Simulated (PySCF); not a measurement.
Input for PySCF:
```python
from pyscf import gto, scf, dft

mol = gto.M(
    atom='''
C     2.44429592   -1.02503628   -0.30093565
O     1.31720491   -0.30874313   -0.56583977
C     0.46397681   -0.08288066    0.52738845
C    -0.78368637    0.65746024    0.03894765
C    -1.61108653   -0.22008434   -0.89623149
O    -1.50290815    1.02973766    1.19642637
H     2.49044820   -1.62960395    0.58697247
H     3.00838206   -1.27513126   -1.17673703
H     0.96317964    0.52974000    1.29056499
H     0.16839632   -1.03268951    0.99436903
H    -0.45232858    1.55679033   -0.50523325
H    -1.98942224   -1.08474277   -0.35488689
H    -2.45322875    0.33792816   -1.30164553
H    -0.98643999   -0.55931603   -1.71727797
H    -2.34435957    1.41231493    0.92416785
''',
    basis='pc-1',
    spin=1,
    verbose=4,
)

mf = dft.UKS(mol)
mf.xc = 'm062x'
mf = mf.density_fit(auxbasis='def2-universal-jkfit')
mf.kernel()
```

Task: What does this run give for the nuclear repulsion energy, total energy, number of basis functions, Mulliken (on the basis functions themselves) charges in atom order?

Result: 
```
Property                                                                                                                                                                                                      Result
------------------------------------------------------------------  ------------------------------------------------------------------------------------------------------------------------------------------------
nuclear repulsion energy                                                                                                                                                                                 250.9951 Eh
total energy                                                                                                                                                                                            -308.0134 Eh
number of basis functions                                                                                                                                                                                        129
Mulliken (on the basis functions themselves) charges in atom order  C1 -0.01, O2 -0.51, C3 0.12, C4 -0.02, C5 -0.24, O6 -0.47, H7 0.10, H8 0.11, H9 0.12, H10 0.11, H11 0.10, H12 0.11, H13 0.11, H14 0.13, H15 0.24
```

These values belong to the state on which the SCF converged, which isn't shown to be the lowest.
